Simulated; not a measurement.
Input (CCSD(T)/aug-cc-pVTZ):

Input:
```yaml
crystal:
  periodic: [false, false, false]
  atoms:
    - {symbol: Ga, position_ang: [-0.00000000, -0.00000000, -0.05278277]}
    - {symbol: H, position_ang: [0.00000000, 0.00000000, 1.63626580]}
basis:
  gaussian:
    orbitals: aug-cc-pVTZ
magnetization: {spin_polarized: false}
correlation: {method: ccsd_t, electrons: outside_noble_gas}
```

Output:

```
Functional definition: HF
integrals: 0.06 GiB planned
510 factors; integrals over basis functions are off by at most 1.4e-3 eV
mean field: 0.16 GiB planned
mean field evaluation 1: about -52349.9187 eV, gradient 7.2e0 eV
mean field evaluation 2: about -52349.9192 eV, gradient 7.2e0 eV
mean field evaluation 4: about -52350.2834 eV, gradient 6.4e-1 eV
mean field evaluation 8: about -52350.2878 eV, gradient 3.5e-4 eV
mean field evaluation 16: about -52350.2878 eV, gradient 9.1e-7 eV
mean field -52350.28782616 eV, -1923.8375933120 hartree, gradient 9.1e-7 eV, S^2 0.000000; 0 other end points of the search recorded, 0 dependent functions left out
14 core orbitals not correlated
reference -52350.28782616 eV, -1923.8375933120 hartree; 2, 2 occupied and 66, 66 virtual orbitals, 510 factors
second order -1.64647070 eV of doubles, -0.00000000 eV of singles
coupled cluster: 0.13 GiB planned
cycle   1  -1.96518208 eV  change   -3.2e-1 eV  update   5.8e-2
cycle   2  -2.13992344 eV  change   -1.7e-1 eV  update   2.6e-2
cycle   3  -2.14636517 eV  change   -6.4e-3 eV  update   6.1e-3
cycle   4  -2.14683555 eV  change   -4.7e-4 eV  update   1.7e-3
cycle   5  -2.14658654 eV  change    2.5e-4 eV  update   5.1e-4
cycle   6  -2.14646536 eV  change    1.2e-4 eV  update   1.8e-4
cycle   7  -2.14649482 eV  change   -2.9e-5 eV  update   6.9e-5
cycle   8  -2.14651799 eV  change   -2.3e-5 eV  update   2.0e-5
cycle   9  -2.14651348 eV  change    4.5e-6 eV  update   5.3e-6
cycle  10  -2.14651251 eV  change    9.7e-7 eV  update   1.5e-6
perturbative correction -0.03626303 eV, -0.0013326418 hartree
Total energy: -52352.47060171 eV, -1923.9178088336 hartree
```
